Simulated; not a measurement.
ClRb, charge -1, doublet, geometry from GFN2-xTB (such geometries of metal compounds can be far from the true shape) (a state made from the parent by changing its charge; the spin is typed, not shown lowest) (core potentials on Rb) (a gas-phase anion, which may not be bound at this level). Base run: HF/def2-SVP run with an electronic-structure code.

Here is a job for the program.
Input:
```yaml
crystal:
  periodic: [false, false, false]
  atoms:
    - {symbol: Rb, position_ang: [-0.00000000, -0.00000000, -1.23734053]}
    - {symbol: Cl, position_ang: [0.00000000, 0.00000000, 2.69303528]}
basis:
  gaussian:
    orbitals: def2-SVP
hamiltonian:
  xc: hf
total_charge: -1
magnetization: {spin_polarized: true, initial_magnetization: 1}
```

Variants of this job, named by their change:

| change | ΔE vs base (eV) | <S^2> |
|---|---|---|
| base | 0.00 | 0.750 |
| charge = 0; multiplicity = 3 | … | … |
| charge = -1; multiplicity = 6; reference = restricted open-shell | 11.91 | 8.750 |
| charge = 1; multiplicity = 2; reference = restricted open-shell | 6.57 | 0.750 |
| charge = -1; multiplicity = 4 | 3.14 | 3.756 |
| reference = restricted open-shell | 0.00 | 0.750 |
| charge = -1; multiplicity = 6 | … | … |
| charge = 1; multiplicity = 2 | 6.46 | 0.756 |
| charge = -2; multiplicity = 1 | 2.86 | 0.000 |
| charge = 0; multiplicity = 1 | … | 0.000 |

Problem. Some entries are withheld; supply them.

Solution. 
- charge = 0; multiplicity = 3, ΔE vs base (eV): 2.83
- charge = 0; multiplicity = 3, <S^2>: 2.006
- charge = -1; multiplicity = 6, ΔE vs base (eV): 11.79
- charge = -1; multiplicity = 6, <S^2>: 8.756
- charge = 0; multiplicity = 1, ΔE vs base (eV): 0.84

All states are at the same geometry, so the differences are vertical. Another spin state of an ion may lie lower. Anions depend strongly on diffuse functions, and one that lies above the neutral species isn't bound at this level. A row whose <S^2> is well above S(S+1) is a mixture of spin states.
